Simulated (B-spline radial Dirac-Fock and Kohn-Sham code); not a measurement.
# Binding energies of Cm⁷⁷⁺

System: Cm⁷⁷⁺ in the configuration 1s2 2s2 2p6 3s2 3p6 3d1; nuclear rms radius 5.8153 fm (A = 247).

Model: Dirac-Fock (average of configuration) total-energy differences with a finite nucleus, the Breit interaction including its frequency dependence, and self-energy and vacuum-polarisation corrections. Program: a radial finite-basis atomic code. Correlation and solid-state effects are left out. Energies are counted from the vacuum level.

All terms are in eV, carry their sign (relaxation lowers the binding energy) and add up to the binding energy; ⟨r⟩ is the mean radius of the orbital in the initial state.

```tsv
subshell	−ε (Koopmans)	relaxation	Gaunt	retardation	QED	binding energy	⟨r⟩ (bohr)
K (1s)	135979.7	-44.69	-619.68	60.44	-299.08	?	0.013
L1 (2s)	31295.0	-10.71	-76.79	5.86	-51.91	31161.4	0.052
L2 (2p1/2)	30478.7	-14.56	-123.72	9.50	-5.56	30344.3	0.042
L3 (2p3/2)	25663.2	-10.36	-74.50	17.54	-7.43	25588.4	0.053
M1 (3s)	12204.4	-1.40	-19.06	1.94	-13.70	12172.2	0.131
M2 (3p1/2)	11869.4	-1.85	-30.49	2.68	-2.09	11837.7	0.122
M3 (3p3/2)	10595.7	-1.28	-18.98	5.18	-2.51	10578.1	0.138
M4,5 (3d)	10071.1	-1.70	-10.27	2.12	0.18	10061.4	0.122
```

Problem. Which binding energy belongs in the row of K (1s)?

Solution. 135076.7 eV, the sum of the terms in that row (to rounding).

For the deepest level, K (1s), the Breit terms make up -0.414 % of the binding energy, QED -0.221 % and orbital relaxation -0.033 %.

Spin-orbit splittings: 2p 4755.9 eV, 3p 1259.6 eV.

Going to the tabulated ground configuration of the next ion removes an electron from M4,5 (3d), computed at 10061.4 eV. NIST lists 10220 ± 120 eV as the ionisation energy of this species (theoretical), +158.60 eV from the computed value. Where a p, d or f shell is open in either ion the computed value averages over both j values and all terms, while the table refers to the lowest levels; that difference holds spin-orbit splitting (largest in heavy or highly charged ions), term energies where several electrons share open shells, and correlation, and it can reach 10 % or more.
